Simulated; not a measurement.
The numbers below are computed, except where a source is named.
Isoelectronic series with 53 electrons, all held in the configuration [Kr] 4d10 5s2 5p5, which need not be the ground one along the series. Code: a radial shooting solver on a logarithmic mesh with Libxc functionals. Model: scalar-relativistic Kohn-Sham, PBEsol, spin-polarised, spherical densities, finite nucleus; open shells are filled with parallel spins first (spin-orbit coupling, left out, can overturn this in heavy ions); Fermi nuclear charge, rms radius of each element as measured or else 0.836 A^(1/3) + 0.57 fm. Total energies (hartree) and orbital eigenvalues (hartree):

| ion | E (hartree) | 5p down | 5p up | 5s down |
|---|---|---|---|---|
| I | -7113.19873 | -0.24878 | -0.27107 | -0.62920 |
| Ba3+ | -8130.1339 | -1.53387 | -1.56463 | -2.11112 |
| Pr6+ | -9225.3594 | -3.32445 | -3.36205 | -4.11053 |
| Sm9+ | -10400.0786 | -5.55562 | -5.59943 | -6.56701 |
| Tb12+ | -11655.9028 | -8.20416 | -8.25383 | -9.46223 |
| Er15+ | -12994.4760 | -11.25943 | -11.31478 | -12.79034 |
| Lu18+ | -14417.8732 | -14.71639 | -14.77729 | -16.55165 |
| W21+ | -15928.3919 | -18.57302 | -18.63941 | -20.75005 |
| Ir24+ | -17528.4350 | -22.82921 | -22.90103 | -25.39191 |
| Hg27+ | -19220.7763 | -27.48609 | -27.56332 | -30.48585 |
| Bi30+ | -21008.5463 | -32.54574 | -32.62839 | -36.04255 |
| Rn33+ | -22894.9284 | -38.01103 | -38.09908 | -42.07421 |
| Ac36+ | -24884.5496 | -43.88530 | -43.97878 | -48.59678 |
| U39+ | -26980.5682 | -50.17266 | -50.27159 | -55.62529 |
| Am42+ | -29189.1434 | -56.87745 | -56.98187 | -63.18148 |
| Cf45+ | -31516.2706 | -64.00454 | -64.11449 | -71.28892 |
| Md48+ | -33966.9271 | -71.55944 | -71.67497 | -79.97085 |
| Rf51+ | -36548.9257 | -79.54788 | -79.66905 | -89.25812 |
| Bh54+ | -39271.5188 | -87.97598 | -88.10286 | -99.18716 |
| Ds57+ | -42142.7325 | -96.85056 | -96.98323 | -109.7938 |
| Lv63+ | -48383.7070 | -115.9673 | -116.1118 | -133.2452 |

Time and hardware: 21 timed runs behind this took 0.26 to 0.34 s of wall time each (median 0.31 s), on one thread (processor not recorded).
